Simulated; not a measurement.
Rf+, configuration [Rn] 5f14 7s2 7d1 (not the ground configuration). All-electron calculation, Dirac Kohn-Sham, PBEsol, spin-unpolarised, spherical densities, finite nucleus; open shells are shared between the two j in proportion to 2j + 1; Fermi nuclear charge, rms radius 5.95 fm (estimated from 0.836 A^(1/3) + 0.57 fm). Program: a radial shooting solver on a logarithmic mesh with Libxc functionals.

Normalised radial functions P(r) = r R(r) (large component), r in bohr:

r,6p1/2,5f7/2,7d3/2
0.0009565,0.0234,0.0000,0.0000
0.001596,0.0356,0.0000,0.0000
0.002663,0.0553,0.0000,0.0001
0.004408,0.0861,0.0000,0.0004
0.007356,0.1330,0.0001,0.0011
0.01227,0.1889,0.0006,0.0036
0.02048,0.2109,0.0035,0.0105
0.0339,0.1018,0.0185,0.0262
0.05657,-0.1774,0.0830,0.0478
0.09439,-0.2499,0.2749,0.0395
0.1575,0.2643,0.5615,-0.0366
0.2607,0.1820,0.4456,-0.0575
0.4351,-0.5783,-0.4671,0.0793
0.726,0.3790,-1.1144,0.0448
1.211,1.0499,-0.7661,-0.1726
2.005,0.4159,-0.2612,-0.1609
3.346,0.0380,-0.0400,0.1571
5.583,0.0004,-0.0017,0.4348
9.316,0.0000,0.0000,0.2724
15.42,0.0000,0.0000,0.0322

6p1/2: eigenvalue -63.770 eV, 4 radial nodes at r = 0.0418, 0.126, 0.289, 0.635 bohr, <r> = 1.25 bohr, 90 % of the charge inside 1.80 bohr. 5f7/2: eigenvalue -30.101 eV, 1 radial node at r = 0.347 bohr, <r> = 0.954 bohr, 90 % of the charge inside 1.50 bohr. 7d3/2: eigenvalue -3.845 eV, 4 radial nodes at r = 0.128, 0.332, 0.808, 2.70 bohr, <r> = 6.69 bohr, 90 % of the charge inside 9.59 bohr.

Timing: the run behind this needed 0.29 s on one thread (processor not recorded).
